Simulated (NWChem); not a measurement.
```
                     SMILES  formula  geometry optimised at
-  ------------------------  -------  ---------------------
A                   OB1COC1  C2H5BO2          PBE0/def2-SVP
B                    C=CBBr  C2H4BBr          PBE0/def2-SVP
C  [SH][Zr]([Cl])([Cl])[Cl]  ZrHSCl3          PBE0/def2-SVP
D              [Br][Ba][Br]    BaBr2          PBE0/def2-SVP
```

Task: Rank by dipole moment, lowest first, as NWChem gives it at MN15-L/def2-SVP; def2 core potentials past Kr. Flexible species stand in one conformer each, which need not be the lowest.

Result: C (0.81 D), B (1.80 D), A (2.86 D), D (6.75 D)
